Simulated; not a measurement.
Consider the formal exchange of groups at a B–B bond: `CB([SiH3])BS` + `C=C(F)Cl` → `CB([SiH3])Cl` + `C=C(F)BS`.

Program: an electronic-structure code. Geometries: PBE0-D4/def2-TZVP. ΔE: electronic, gas phase. CCSD(T)/CBS adds triple-zeta CCSD(T) − MP2 to the extrapolated MP2 energy (def2 sets, frozen cores). DFT in def2-TZVPP. B3LYP here is the variant with VWN-RPA as its local correlation; programs differ in this. Each species was taken in one conformer, which may not be the lowest.

`CB([SiH3])BS`:

```xyz
13

C     1.634    0.362   -0.346
B     0.095    0.273   -0.090
Si   -0.987   -1.023   -1.214
B    -0.711    1.138    1.059
S    -0.893    0.632    2.753
H     2.053   -0.384    0.350
H     2.096    1.315   -0.079
H     1.964    0.054   -1.341
H    -0.192   -2.233   -1.576
H    -1.323   -0.312   -2.485
H    -2.265   -1.473   -0.597
H    -1.281    2.166    0.823
H    -0.190   -0.516    2.742
```

`C=C(F)Cl`:

Cartesian coordinates in Å:
```
C 0.740 0.178 -0.074
C -0.519 -0.159 0.121
F -0.933 -0.773 1.219
Cl -1.802 0.126 -0.970
H 1.476 -0.050 0.685
H 1.038 0.678 -0.982
```

`CB([SiH3])Cl`:

Cartesian coordinates in Å:
```
C 0.686 1.262 -0.691
B 0.486 -0.244 -0.373
Si -0.927 -0.981 0.879
Cl 1.528 -1.437 -1.138
H 0.663 1.865 0.223
H -0.185 1.598 -1.271
H 1.587 1.493 -1.261
H -1.712 -2.053 0.208
H -1.869 0.072 1.354
H -0.257 -1.575 2.070
```

`C=C(F)BS`:

Cartesian coordinates in Å:
```
C -0.802 -1.439 0.506
C -0.009 -0.375 0.606
F 0.636 -0.163 1.775
B 0.229 0.642 -0.529
S 1.320 2.012 -0.237
H -1.323 -1.621 -0.423
H -0.942 -2.130 1.330
H -0.317 0.496 -1.577
H 1.208 2.579 -1.449
```

**Question.** Is it downhill or uphill in electronic energy at CCSD(T)/CBS, and by how much? (An estimate is asked.)

**Answer.** The program gave: Downhill: ΔE = -188.3 kJ/mol.

**Question.** What do these levels give: PBE-D4, B3LYP-D4, ωB97X-V, ωB97M-V, PBE, PBE0, B3LYP, MP2/def2-TZVPP, CCSD/def2-TZVPP, MP2/def2-QZVPP, SCS-MP2/def2-QZVPP, MP2/CBS(def2)? (An estimate is asked.)

**Answer.** Computed: PBE-D4 -171.9, B3LYP-D4 -183.7, ωB97X-V -181.9, ωB97M-V -186.8, PBE -172.9, PBE0 -178.5, B3LYP -185.1, MP2/def2-TZVPP -193.1, CCSD/def2-TZVPP -188.8, MP2/def2-QZVPP -193.1, SCS-MP2/def2-QZVPP -192.1, MP2/CBS(def2) -193.3 kJ/mol.

Largest T1 diagnostic among the species: 0.014.

From PBE to PBE0 (25 % exact exchange), in def2-TZVPP and without D4, ΔE moves by −5.5 kJ/mol. In def2-TZVPP, CCSD(T) changes the Hartree–Fock value by +11.6 kJ/mol (the triples alone add +0.8 kJ/mol) and MP2 changes it by +6.5 kJ/mol.

Wall-clock times of runs on species here (6 to 13 atoms): PBE-D4/def2-TZVPP single point (4 runs), 2.6 to 4.9 s each on 2 to 4 threads; B3LYP-D4/def2-TZVPP single point (4 runs), 4.5 to 10 s each on 2 to 4 threads; B97M-V/def2-TZVPP single point (3 runs), 7 to 13 s each on 2 threads; wB97M-V/def2-TZVPP single point (4 runs), 12 to 20 s each on 2 to 4 threads; PBE0-D4/def2-TZVP relaxation (4 runs), 24 s to 4.2 min each on 2 to 4 threads; PBE0-D4/def2-TZVP vibrational analysis (3 runs), 73 s to 7.9 min each on 2 threads. The processor was Arm Neoverse V1 (where recorded). Some hosts were shared, and the program was a development build.
